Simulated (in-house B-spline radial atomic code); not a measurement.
Checks on a self-consistent run for the radium ion Ra⁷⁺, [Ar] 3d10 4s1 4p6 4d10 4f14 5s2 5p6 5d10 6s2 6p2. Level of theory: Dirac-Hartree-Fock, average of configuration, Fermi nucleus of rms radius 5.7211 fm; calculated with a radial B-spline atomic code at the basis-set limit.

```tsv
orbital	q	ε (Eh)	<1/r>	<r²>	small-component weight
1s1/2	2	-3850.46704	113.393	0.000296338	0.11483
2s1/2	2	-717.08337	28.4173	0.00439533	0.026852
2p1/2	2	-689.61995	28.3313	0.00306339	0.02694
2p3/2	4	-576.42051	21.6386	0.0042307	0.023183
3s1/2	2	-183.89102	10.3866	0.0284019	0.0091568
3p1/2	2	-171.52733	10.2937	0.0256434	0.0091118
3p3/2	4	-145.45669	8.53973	0.0317802	0.0080287
3d3/2	4	-125.63600	8.422	0.0240682	0.0078836
3d5/2	6	-120.27189	8.05143	0.0257173	0.0076013
4s1/2	1	-49.78130	4.43211	0.13358	0.0032441
4p1/2	2	-43.92285	4.33376	0.133078	0.0031616
4p3/2	4	-37.15310	3.74761	0.160445	0.0027708
4d3/2	4	-28.32809	3.56548	0.161495	0.0025678
4d5/2	6	-27.05198	3.43655	0.170453	0.0024646
4f5/2	6	-15.31410	3.14723	0.168392	0.0021108
4f7/2	8	-14.99660	3.09917	0.172945	0.0020689
5s1/2	2	-13.41840	1.94221	0.590354	0.00099913
5p1/2	2	-11.24828	1.82021	0.649459	0.00089563
5p3/2	4	-9.70507	1.61364	0.778728	0.00077257
5d3/2	4	-6.36281	1.4056	0.993717	0.00061001
5d5/2	6	-6.12971	1.35776	1.05141	0.00057843
6s1/2	2	-4.31254	0.862951	2.62735	0.00027103
6p1/2	0.66667	-3.68376	0.789099	3.08411	0.00023217
6p3/2	1.3333	-3.36165	0.715294	3.62189	0.00020094
```

Electron-electron repulsion V_ee = 8695.9332 hartree.

(1) What total energy follows from the eigenvalues?

(2) Does the Dirac virial theorem hold?

(3) What diamagnetic shielding (Lamb formula) and susceptibility (Langevin formula) do the radii give?

Answers

(1) The eigenvalues count the repulsion twice, so E = Σqε - V_ee = -16276.529 - 8695.933 = -24972.462 hartree; the run printed -24972.462.

(2) For a point nucleus E = -2c²Σq·w, with w the small-component weight. Here Σq·w = 0.66445 and c = 137.0360, so the ratio E/(-2c²Σq·w) is 1.000694; the finite nucleus accounts for the departure from 1.

(3) σ = (α²/3)Σq<1/r> = 721.955/(3·137.036²) = 12815 ppm, and χ = -0.79199×10⁻⁶·Σq<r²> = -26.64×10⁻⁶ cm³/mol with Σq<r²> = 33.64 bohr². Both are non-relativistic formulas without the paramagnetism of open shells; for so heavy an element the full relativistic shielding is larger by tens of per cent and can be twice as large.

Time and hardware: the run behind this took 2.2 s of wall time on one thread (processor not recorded).
